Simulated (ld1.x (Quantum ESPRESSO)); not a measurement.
**An all-electron radial function and its pseudo partner (No)**

Columns: radius, all-electron u(r) and pseudo u(r) of the 6p shell (level -29.43 eV) of nobelium in the configuration [Xe] 4f14 5d10 5f13 6s2 6p6 6d1 7s2 7p0; LDA (PZ), scalar-relativistic, TM scheme, ld1.x (Quantum ESPRESSO) 7.5.

| r (bohr) | all-electron | pseudo |
| --- | --- | --- |
| 0.171 | 0.1624 | 0.0329 |
| 0.342 | -0.0484 | 0.1271 |
| 0.513 | -0.4986 | 0.2702 |
| 0.684 | -0.1548 | 0.4426 |
| 0.855 | 0.3690 | 0.6188 |
| 1.026 | 0.7402 | 0.7709 |
| 1.197 | 0.9175 | 0.8730 |
| 1.368 | 0.9525 | 0.9098 |
| 1.539 | 0.9024 | 0.8814 |
| 1.710 | 0.8101 | 0.8041 |
| 1.881 | 0.7025 | 0.7017 |
| 2.052 | 0.5949 | 0.5949 |
| 2.223 | 0.4955 | 0.4955 |
| 2.394 | 0.4078 | 0.4078 |
| 2.565 | 0.3325 | 0.3325 |
| 2.736 | 0.2693 | 0.2693 |
| 2.907 | 0.2169 | 0.2169 |
| 3.078 | 0.1740 | 0.1740 |
| 3.249 | 0.1391 | 0.1391 |
| 3.420 | 0.1108 | 0.1108 |
| 3.591 | 0.0881 | 0.0881 |
| 3.762 | 0.0699 | 0.0699 |
| 3.933 | 0.0554 | 0.0554 |
| 4.104 | 0.0438 | 0.0438 |
| 4.275 | 0.0346 | 0.0346 |
| 4.446 | 0.0273 | 0.0273 |

(1) How many radial nodes do the two functions have?

(2) At about which radius was the pseudo-wave matched?

(3) Where does each function peak?

(4) Is the pseudo-wave norm-conserving?

Answers

(1) The all-electron 6p function has n − l − 1 = 4 (the table is too coarse to show those close to the nucleus); the pseudo-wave has 0, since the states of the same l below it are removed with the core.

(2) 2.15 bohr, where the columns begin to agree (steps of 0.17 bohr).

(3) Outermost all-electron maximum near 1.37 bohr, pseudo maximum near 1.37 bohr (to the table’s step).

(4) Yes: the TM scheme keeps the norm inside the radius equal to the all-electron one, which fixes the energy derivative of the logarithmic derivative at the level.

The calculation behind this took 3 s of wall time on one thread (processor not recorded).
